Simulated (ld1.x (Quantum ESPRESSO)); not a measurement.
# Configuration tests for americium (Am) (TM)

americium, norm-conserving Troullier–Martins (Kleinman–Bylander form), made with ld1.x (Quantum ESPRESSO) 7.5 (PBE, non-relativistic). Core [Rn] 5f6, reference 6d2 7s1 7p0. Waves: 7s (bound): rc 4.15 bohr; 7p (bound, empty): rc 3.80 bohr; 6d (bound): rc 3.50 bohr. Local part: all-electron potential smoothed inside 2.75 bohr (lloc = -1). Core correction: Bessel-smoothed model core inside 3.60 bohr.

Energies are relative to the spin-unpolarised reference configuration 6d2 7s1 7p0; without spin polarisation the order of configurations can differ from experiment. Not all tests gave a result: 3 of 7 tests not solved or not reliable (1 of them converged, to errors over 20 eV). Left out of the table: 6d0 7s2 7p0 (solver errors, printed error -11.2 eV); 6d1 7s0 7p2 (converged, but collapsed or in another state); 6d0 7s2 7p1 (solver errors, printed error -21.9 eV).

```tsv
valence configuration	charge	ΔE all-electron (eV)	error AE − PS (meV)
6d1 7s2 7p0	0	-0.128	-26
6d1 7s1 7p0	+1	5.634	-2.4
6d1 7s0 7p0	+2	16.203	+29
6d1 7s1.5 7p0	+0.5	2.183	-15
```

Levels in the configuration 6d1 7s0 7p0:

```
level  all-electron (eV)  pseudo (eV)
   6d            -15.259      -15.313
```

Note: ghost states, extra bound levels that the all-electron valence spectrum of the same l lacks: s at -32.4 eV, p at -5.3 eV. A true bound ghost makes a file unfit for plane-wave use.

Cost: the run behind this took 2.9 s on one thread (processor not recorded).
